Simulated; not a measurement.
`[SiH3][SiH]1[CH2][GeH2]1` + `[AlH2][SeH]` → `[AlH2][Se][SiH3]` + `[CH2]1[SiH2][GeH2]1`  (cleavage of the Si–Si bond)

Program: an electronic-structure code. Geometries: PBE0-D4/def2-TZVP. ΔE: electronic, gas phase. CBS: MP2 limit from def2 TZ/QZ plus the TZ coupled-cluster correction, frozen cores. Functionals use def2-TZVPP. For Ge, Se outer-core shells are correlated without core-valence functions, which leaves a few kJ/mol of doubt a bond. Scalar relativity is left out up to krypton.

`[SiH3][SiH]1[CH2][GeH2]1`:

```xyz
12

Si   -0.662    1.572    1.405
Si   -0.776    0.046   -0.341
C     0.190   -1.569   -0.143
Ge    1.137   -0.474   -1.517
H     0.728    1.550    1.934
H    -1.598    1.226    2.510
H    -0.978    2.943    0.924
H    -2.085   -0.079   -1.033
H     0.722   -1.734    0.791
H    -0.281   -2.478   -0.507
H     2.510    0.047   -1.090
H     1.095   -1.049   -2.933
```

`[AlH2][SeH]`:

```xyz
5

Al    0.541    0.302    0.333
Se   -1.563   -0.642    0.142
H     0.962    0.786    1.777
H     1.452    0.422   -0.952
H    -1.392   -0.868   -1.299
```

`[AlH2][Se][SiH3]`:

Cartesian coordinates in Å:
```
Al 1.820 -0.148 -0.563
Se -0.056 1.004 -1.265
Si -1.417 0.170 0.368
H 1.691 -1.092 0.701
H 3.154 0.060 -1.383
H -2.755 0.772 0.149
H -0.921 0.542 1.717
H -1.516 -1.308 0.276
```

`[CH2]1[SiH2][GeH2]1`:

Z-matrix (Å, degrees):
```
C
Ge 1 2.007
Si 1 1.880 2 72.4
H 1 1.087 2 115.8 3 113.1
H 1 1.087 2 115.8 3 -113.1
H 2 1.529 1 114.5 3 -112.7
H 2 1.529 1 114.5 3 112.8
H 3 1.482 1 117.1 2 110.7
H 3 1.482 1 117.1 2 -110.7
```

```json
{"level": "r2SCAN-D4", "ΔE (kcal/mol)": "-11.0"}
{"level": "ωB97M-V", "ΔE (kcal/mol)": "-12.8"}
```

Task: What does CCSD(T)/CBS give? (Best estimate.)

Result: Computed: -12.1 kcal/mol. The listed levels differ from it by 1.1, -0.7 kcal/mol.

Largest T1 diagnostic among the species: 0.013.

In def2-TZVPP, CCSD(T) changes the Hartree–Fock value by +3.2 kcal/mol (the triples alone add +0.4 kcal/mol) and MP2 changes it by +1.2 kcal/mol. From PBE to PBE0 (25 % exact exchange), in def2-TZVPP and without D4, ΔE moves by −1.3 kcal/mol.

CCSD(T)/CBS has its own doubt, a few kJ/mol and more with outer-core shells, so smaller differences from it don't rank the levels.

Wall times of runs on species here (5 to 12 atoms): PBE0-D4/def2-TZVPP single point (4 runs), 1.4 to 4.5 s each; r2SCAN-D4/def2-TZVPP single point (4 runs), 2.8 to 7 s each; B97M-V/def2-TZVPP single point (3 runs), 4.4 to 14 s each; PBE0-D4/def2-TZVP relaxation (4 runs), 8 to 77 s each; CCSD(T)/def2-TZVPP single point (4 runs), 9.5 s to 3.9 min each; PBE0-D4/def2-TZVP vibrational analysis (3 runs), 34 s to 2.5 min each. They ran on 2 to 4 threads of Arm Neoverse V1 or Arm Neoverse V2 (where recorded). Some hosts were shared with other jobs. The program was a development build.
